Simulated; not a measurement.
Reaction (ligand exchange at a B–F bond): `FBC[SiH3]` + H₂S → `[SiH3]CBS` + H–F

Calculated with an electronic-structure code (gas phase, PBE0-D4/def2-TZVP geometries, no zero-point term in ΔE). CCSD(T)/CBS is the MP2 limit (def2-TZVPP, def2-QZVPP) plus CCSD(T) − MP2 in def2-TZVPP, frozen cores. This one scheme is used for every species. DFT in def2-TZVPP. One conformer a species, not always the lowest.

`FBC[SiH3]`:

```xyz
10

F     0.194   -0.797    2.315
B    -0.434   -0.938    1.153
C    -0.677    0.294    0.256
Si    0.712    0.482   -1.008
H    -0.749   -2.056    0.849
H    -1.593    0.186   -0.332
H    -0.712    1.227    0.827
H     0.810   -0.736   -1.855
H     2.013    0.690   -0.322
H     0.436    1.650   -1.884
```

H₂S:

```xyz
3

S    -0.116   -0.557    0.245
H    -0.890    0.422   -0.247
H     1.007    0.135    0.002
```

`[SiH3]CBS`:

Z-matrix (Å, degrees):
```
Si
C 1 1.887
H 1 1.486 2 109.9
H 1 1.487 2 109.9 3 119.7
H 1 1.486 2 110.8 3 -120.2
B 2 1.547 1 109.1 3 66.7
H 2 1.094 1 106.4 3 -56.8
H 2 1.095 1 105.9 3 -172.8
S 6 1.782 2 125.0 1 -91.1
H 6 1.196 2 121.7 1 85.2
H 9 1.346 6 99.1 2 -2.9
```

H–F:

Cartesian coordinates in Å:
```
F 0.005 0.329 0.321
H -0.005 -0.329 -0.321
```

```json
{"level": "BHLYP-D4", "ΔE (kcal/mol)": "14.9"}
{"level": "PBE-QIDH", "ΔE (kcal/mol)": "11.8"}
```

Problem. What does CCSD(T)/CBS give? (An estimate is asked.)

Solution. The program gave: +11.7 kcal/mol. The listed levels differ from it by 3.2, 0.1 kcal/mol.

Largest T1 diagnostic among the species: 0.013.

From BLYP to BHLYP (50 % exact exchange), in def2-TZVPP and without D4, ΔE moves by +0.8 kcal/mol. In def2-TZVPP, CCSD(T) changes the Hartree–Fock value by −6.8 kcal/mol (the triples alone add −1.2 kcal/mol) and MP2 changes it by −8.5 kcal/mol. The D4 term adds −2.3 kcal/mol with B3LYP and −1.2 kcal/mol with PBE0; it sums over pairs of atoms, weighted by their polarisabilities, and B3LYP, whose exchange is more repulsive, gets the larger term.

B3LYP here is the variant with VWN-RPA as its local correlation; programs differ in this.

CCSD(T)/CBS has its own doubt, a few kJ/mol and more with outer-core shells, so smaller differences from it don't rank the levels.

Wall-clock times of runs on species here (2 to 11 atoms): PBE0-D4/def2-TZVPP single point (4 runs), 0.15 to 4.9 s each; CCSD(T)/def2-QZVPP single point (2 runs), 0.75 to 8 s each; BHLYP-D4/def2-TZVPP single point (4 runs), 0.2 to 75 s each; MP2/def2-QZVPP single point (2 runs), 26 to 34 s each; CCSD(T)/def2-TZVPP single point (4 runs), 0.25 s to 7.6 min each; PBE0-D4/def2-TZVP vibrational analysis (4 runs), 1.2 s to 3.5 min each. They ran on 2 threads of Arm Neoverse V1 (where recorded). Some hosts were shared with other jobs. The program was a development build.
